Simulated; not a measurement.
Program: an electronic-structure code.

The input (input.yaml):

```yaml
accuracy: low
crystal:
  lattice:
    - [10.47, 0.0, 0.0]
    - [5.235, 7.403408, 0.0]
    - [0.0, 0.0, 17.935605]
  atoms:
    - { symbol: Li, position: [0.0, 0.0, 0.055755] }
    - { symbol: Li, position: [0.3333333, 0.0, 0.055755] }
    - { symbol: Li, position: [0.6666667, 0.0, 0.055755] }
    - { symbol: Li, position: [0.0, 0.3333333, 0.055755] }
    - { symbol: Li, position: [0.3333333, 0.3333333, 0.055755] }
    - { symbol: Li, position: [0.6666667, 0.3333333, 0.055755] }
    - { symbol: Li, position: [0.0, 0.6666667, 0.055755] }
    - { symbol: Li, position: [0.3333333, 0.6666667, 0.055755] }
    - { symbol: Li, position: [0.6666667, 0.6666667, 0.055755] }
    - { symbol: Li, position: [-0.10562568, 0.27257444, 0.17916568] }
    - { symbol: Li, position: [0.17435117, 0.36575409, 0.17764848] }
    - { symbol: Li, position: [0.55756555, 0.30875078, 0.18481755] }
    - { symbol: Li, position: [-0.18230008, 0.7056829, 0.19856923] }
    - { symbol: Li, position: [0.23094057, 0.60755314, 0.17734508] }
    - { symbol: Li, position: [0.58480068, 0.59127259, 0.1983534] }
    - { symbol: Li, position: [-0.15088788, 0.97427746, 0.16462181] }
    - { symbol: Li, position: [0.21724552, 0.95429163, 0.20354623] }
    - { symbol: Li, position: [0.50255371, 0.99445992, 0.2015825] }
    - { symbol: Li, position: [0.01753235, -0.00071577, 0.34595382] }
    - { symbol: Li, position: [0.19895301, 0.18244097, 0.3248662] }
    - { symbol: Li, position: [0.72945343, -0.05195523, 0.33798186] }
    - { symbol: Li, position: [-0.09853253, 0.49535864, 0.35129502] }
    - { symbol: Li, position: [0.44141896, 0.28333461, 0.30150029] }
    - { symbol: Li, position: [0.75503146, 0.29887255, 0.31715194] }
    - { symbol: Li, position: [0.07841655, 0.66867667, 0.31235605] }
    - { symbol: Li, position: [0.32953872, 0.67629986, 0.29752665] }
    - { symbol: Li, position: [0.54937959, 0.79483336, 0.32782527] }
    - { symbol: Cl, position: [-0.01095584, 0.23918366, 0.40802061] }
basis:
  ecutwfc: 420.0
kpoints:
  mp_grid: { grid: [2, 2, 1] }
hamiltonian:
  xc: pbe
  dispersion: d3bj
scf:
  occupations: { method: fermi_dirac, width: 0.1 }
  lower_state_search: "off"
  max_iter: 95
md:
  timestep: 1
  n_steps: 25
  ensemble: nvt_langevin
  temperature: 1400.0
  initial_velocities: maxwell_boltzmann
  seed: 959481
  friction: 0.005
  constraints: [{ sites: [0, 1, 2, 3, 4, 5, 6, 7, 8] }]
  dt: 0.5
```

Launched with:

```bash
$ dft run input.yaml --threads 2 --pin off --max-ram 5120MiB --backend cpu --events-out ev --progress --plain --runs-dir out
```

Q: What happens when this is run?

A: The program refused the input.

```
Error: YAML parse error: error: line 56 column 3: unknown field `dt`, expected one of timestep, n_steps, ensemble, temperature, temperature_schedule, friction, pressure, stress_2d, fix_cell, beads, quantum_up_to, nose_hoover, initial_velocities, initial_site_velocities, seed, constraints, density_extrapolation, masses
  --> <input>:56:3
   |
54 |   friction: 0.005
55 |   constraints: [{ sites: [0, 1, 2, 3, 4, 5, 6, 7, 8] }]
56 |   dt: 0.5
   |   ^ unknown field `dt`, expected one of timestep, n_steps, ensemble, temperature, temperature_schedule, friction, pressure, stress_2d, fix_cell, beads, quantum_up_to, nose_hoover, initial_velocities, initial_site_velocities, seed, constraints, density_extrapolation, masses
57 | checkpoint: { write: ck, compress: false, write_wavefunctions: fals…
```

Time and hardware: the PBE-D3(BJ) dynamics run behind this (28 atoms in its input) lasted 0.02 s of wall time on 2 threads of Arm Neoverse V1. The host was shared, so the time is rough. The program was a development build.
